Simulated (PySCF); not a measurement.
## Identify the compound

An unknown has the formula C₇H₆O₂. Its calculated NMR data are:

$^{1}$H NMR (400 MHz, computed): δ 8.06 (d, 1H), 7.55 (br s, 1H), 6.83 (m, 1H), 6.62 (d, 1H), 6.61 (br s, 1H), 6.03 (br s, 1H).

$^{13}$C{$^{1}$H} NMR (computed): δ 168.1 (C), 157.7 (CH), 154.4 (C), 142.5 (CH2), 139.5 (CH), 137.5 (CH), 128.6 (C).

- geometry: GFN2-xTB
- NMR shieldings at PBE0/pcSseg-1/GIAO
- run in PySCF 2.14.0 with density-fitted response routines
- relativity neglected, one computed conformer, isolated molecule

References, each an isolated molecule treated in the same way: $^{1}$H (31.72 ppm), $^{13}$C (186.93 ppm) vs TMS.

Question: Which candidate is it?
A. C#C[C@]1(C)C=C1OC=O
B. O=COc1ccccc1
C. C=C1C=CC=C1C(=O)O
D. CC#Cc1ccc(O)o1
E. O=C(O)c1ccccc1

Answer: C. 

- Rings plus π bonds: 5 (1 ring in the answer).
- 7 carbon signals for 7 carbons: no two carbons are equivalent.
- Carbon types of the structure: 3 × C, 3 × CH, 1 × CH2, leaving 1 H on heteroatoms.
- δC 168.1: carboxylic acid carbon; lone-pair donation from the attached heteroatom keeps it upfield of a ketone carbonyl.
- δC 157.7: β carbon of a C=C–C=O unit; conjugation with the carbonyl draws π density from the β position.
- δC 142.5: terminal =CH2 carbon; the olefinic region.
- δC 139.5, 137.5: alkene CH; an sp2 carbon of a C=C bond.
- δC 128.6: α carbon of a C=C–C=O unit; as expected for a trigonal carbon in a double bond.

The others: CC#Cc1ccc(O)o1 would give 3 signals for carbon-bound and other non-exchanging H, not 5; C#C[C@]1(C)C=C1OC=O would give 4 signals for carbon-bound and other non-exchanging H, not 5; O=COc1ccccc1 would give 5 carbon signals, not 7; O=C(O)c1ccccc1 would give 5 carbon signals, not 7.

OH/NH shifts are gas-phase values; hydrogen bonding in solution moves them, usually downfield. Shifts are as computed. Against solution values, carbons near 30 ppm lie about +3 ppm off and those near 130 ppm about +5 ppm. Of 1211 compounds with measured shifts, 218 miss one by over three times the rms of a fit or turn the order of signals round; such compounds aren't used in these exercises. Hydrogen bonding in solution deshields acid and N–H amide carbonyl carbons by as much as 10 ppm beyond these values. No couplings were computed; multiplicities are counted from neighbouring protons, with m where these are inequivalent, close in shift, in a saturated or five-membered ring or joined by F or P, and br s for small geminal =CH2 splittings.

Timing: 5 timed runs behind this (PBE0/pcSseg-1 NMR shielding; inputs of 15 atoms) took 22 to 48 s of wall time each (median 38 s), on one thread of Arm Neoverse N1 or Intel Xeon at 2.7 GHz (where recorded). Some hosts were shared with other jobs.
